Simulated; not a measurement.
The numbers below are computed, except where a source is named.
Q: The table gives one normalised radial function P(r) = r R(r) of Bh+ in [Rn] 5f14 6d4 7s2 (r in bohr). Code: a radial shooting solver on a logarithmic mesh with Libxc functionals. Model: non-relativistic Kohn-Sham, LB94 model potential, spin-polarised, spherical densities, point nucleus; open shells are filled with parallel spins first (spin-orbit coupling, left out, can overturn this in heavy ions); relativity is left out, which matters for an element this heavy.

r           P
0.002306   0.0064
0.00315    0.0114
0.004338   0.0203
0.005974   0.0352
0.008162   0.0582
0.01124    0.0926
0.01548    0.1369
0.02132    0.1808
0.02912    0.1983
0.0401     0.1495
0.05523    0.0035
0.07545   -0.1887
0.1039    -0.2699
0.1431    -0.0594
0.1971     0.3017
0.2692     0.3116
0.3707    -0.2040
0.5105    -0.5436
0.6975    -0.0809
0.9605     0.7225
1.323      1.0020
1.822      0.6912
2.489      0.2822
3.427      0.0621
4.72       0.0065
6.448      0.0003
8.879      0.0000

Which n and l does it have? It may be an empty orbital.

A: n = 6, l = 1: the number of nodes gives n - l - 1 = 4, the rise at small r (about r^(l+1)) gives l, and the extent must fit the shell. The curve is that of 6p up; the table hardly tells the two spins apart. 6p up: eigenvalue -54.782 eV, 4 radial nodes at r = 0.0556, 0.151, 0.333, 0.720 bohr, <r> = 1.42 bohr, 90 % of the charge inside 2.03 bohr.

Timing: the calculation behind this needed 0.26 s of wall time on one thread (processor not recorded).
